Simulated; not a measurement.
Cd II, configuration [Kr] 4d10 5s1. Calculated with a radial shooting solver on a logarithmic mesh with Libxc functionals: scalar-relativistic Kohn-Sham, SCAN, spin-polarised, spherical densities, finite nucleus; open shells are filled with parallel spins first (spin-orbit coupling, left out, can overturn this in heavy ions); meta-GGA in the generalised Kohn-Sham scheme; Fermi nuclear charge, rms radius 4.6087 fm.

Radial electron density D(r) = 4 pi r^2 rho(r):

r (bohr),D(r) (e/bohr),spin D(r)
0.005046,18.92,0.00313
0.005827,22.99,0.00376
0.00673,27.61,0.00446
0.007772,32.73,0.00519
0.008976,38.21,0.00591
0.01037,43.83,0.00657
0.01197,49.30,0.00707
0.01383,54.23,0.00731
0.01584,58.00,0.00721
0.01829,60.66,0.00665
0.02113,61.66,0.00559
0.0244,60.94,0.00410
0.02818,58.81,0.00240
0.03254,56.03,0.000897
0.03758,53.69,0.000148
0.0434,53.05,0.000783
0.05013,55.09,0.00323
0.05789,60.03,0.00734
0.06686,66.96,0.0121
0.07721,73.83,0.0153
0.08917,77.97,0.0146
0.1022,77.49,0.00853
0.118,72.04,-0.00301
0.1363,63.55,-0.0159
0.1574,55.93,-0.0236
0.1817,52.81,-0.0203
0.2099,55.22,-0.00556
0.2424,60.50,0.0127
0.2799,63.48,0.0220
0.3233,59.74,0.0164
0.3734,48.96,0.00338
0.4312,35.10,0.000531
0.498,23.78,0.0188
0.5751,18.33,0.0443
0.6589,18.11,0.0469
0.7609,19.88,0.00687
0.8788,20.42,-0.0630
1.015,18.35,-0.108
1.172,14.41,-0.0734
1.354,10.11,0.0584
1.563,6.573,0.265
1.805,4.086,0.450
2.085,2.473,0.549
2.408,1.470,0.538
2.781,0.8447,0.437
3.212,0.4549,0.298
3.68,0.2315,0.176
4.249,0.09934,0.0842
4.908,0.03590,0.0325
5.668,0.01050,0.00993
6.546,0.002394,0.00232
7.559,0.0004109,0.000404

D(r) has 4 maxima, at r = 0.0213, 0.0943, 0.280, 0.844 bohr, and minima at 0.0420, 0.183, 0.618 bohr, inside which lie 2.00, 11.18, 28.98 electrons.

Time and hardware: the calculation behind this took 0.3 s of wall time on one thread of Arm Neoverse N1. The host was shared, so the time is rough.
